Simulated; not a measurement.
All-electron atom: Cd V in [Ar] 3d10 4s2 4p4 4d8 5p2 (not the ground configuration). All-electron calculation, Dirac Kohn-Sham, AM05, spin-unpolarised, spherical densities, point nucleus; open shells fill j = l - 1/2 first. Program: a radial shooting solver on a logarithmic mesh with Libxc functionals.

X-ray form factor f0, the Fourier transform of the density (f0(0) = 44):

| sin(theta)/lambda (1/angstrom) | f0 (electrons) |
|---|---|
| 0.05 | 43.454 |
| 0.1 | 41.952 |
| 0.15 | 39.816 |
| 0.2 | 37.395 |
| 0.25 | 34.945 |
| 0.3 | 32.601 |
| 0.4 | 28.417 |
| 0.5 | 24.976 |
| 0.6 | 22.259 |
| 0.8 | 18.434 |
| 1 | 15.642 |
| 1.25 | 12.625 |
| 1.5 | 10.087 |
| 2 | 6.891 |

Timing: the calculation behind this took 0.18 s on one thread (processor not recorded).
